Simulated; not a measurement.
The numbers below are computed, except where a source is named.
All-electron atom: Md IV in [Rn] 5f12.

Code: a radial shooting solver on a logarithmic mesh with Libxc functionals. Model: scalar-relativistic Kohn-Sham, LDA (Slater exchange, VWN5 correlation), spin-unpolarised, spherical densities, finite nucleus; Fermi nuclear charge, rms radius 5.89 fm (estimated from 0.836 A^(1/3) + 0.57 fm).

Energy parts (hartree):
| part | energy |
|---|---|
| total | -35589.6859 |
| kinetic | 43710.8888 |
| electron-nucleus | -91726.4332 |
| Hartree | 12968.9712 |
| exchange-correlation | -543.1127 |

Orbitals (lengths in bohr, moments of r in powers of bohr; r(max) is where P^2 peaks; r(90%) holds 90 % of the orbital's charge):
| orbital | occ. | eigenvalue (hartree) | <r^2> | <1/r> | r(max) | r(90%) |
|---|---|---|---|---|---|---|
| 1s | 2 | -5370.407 | 0.0001990 | 146.6 | 0.006782 | 0.0221 |
| 2s | 2 | -1043.015 | 0.002934 | 34.63 | 0.04157 | 0.0778 |
| 2p | 6 | -835.0934 | 0.002775 | 27.26 | 0.03661 | 0.0779 |
| 3s | 2 | -271.7485 | 0.01885 | 12.63 | 0.1185 | 0.189 |
| 3p | 6 | -215.2334 | 0.02107 | 10.60 | 0.1237 | 0.202 |
| 3d | 10 | -173.0252 | 0.01770 | 9.711 | 0.1016 | 0.190 |
| 4s | 2 | -73.58894 | 0.08532 | 5.541 | 0.2628 | 0.393 |
| 4p | 6 | -55.19841 | 0.1025 | 4.737 | 0.2856 | 0.433 |
| 4d | 10 | -39.12687 | 0.1107 | 4.271 | 0.2880 | 0.457 |
| 4f | 14 | -22.96553 | 0.1041 | 3.933 | 0.2456 | 0.459 |
| 5s | 2 | -17.84628 | 0.3451 | 2.578 | 0.5328 | 0.782 |
| 5p | 6 | -11.90227 | 0.4475 | 2.182 | 0.5978 | 0.896 |
| 5d | 10 | -6.35935 | 0.6017 | 1.834 | 0.6656 | 1.06 |
| 5f | 12 | -1.32575 | 1.290 | 1.285 | 0.8000 | 1.64 |
| 6s | 2 | -3.38293 | 1.648 | 1.096 | 1.112 | 1.73 |
| 6p | 6 | -1.99296 | 2.617 | 0.8460 | 1.354 | 2.20 |

The highest occupied level is 5f at -36.075 eV. For comparison, the ionisation energy in NIST's Atomic Spectra Database is 40.0 eV (semi-empirical). In exact Kohn-Sham theory the highest level is minus the ionisation energy, but local and semilocal functionals leave it too shallow, through self-interaction and a potential that decays too fast; potentials with the right tail come closer. The electron density at the nucleus is 1.489e+07 e/bohr^3 (large components only). Summed over all electrons, <r^2> = 47.58 bohr^2, which gives a Langevin (diamagnetic) susceptibility term of -37.7 x 10^-6 cm^3/mol. The density falls to 0.001 e/bohr^3 at r = 3.27 bohr.

Beside tabulated values, note that spin-unpolarised runs miss the spin-polarisation part of the exchange energy of open shells, and scalar-relativistic runs lack spin-orbit coupling.

Run time: the calculation behind this took 0.24 s of wall time on one thread (processor not recorded).
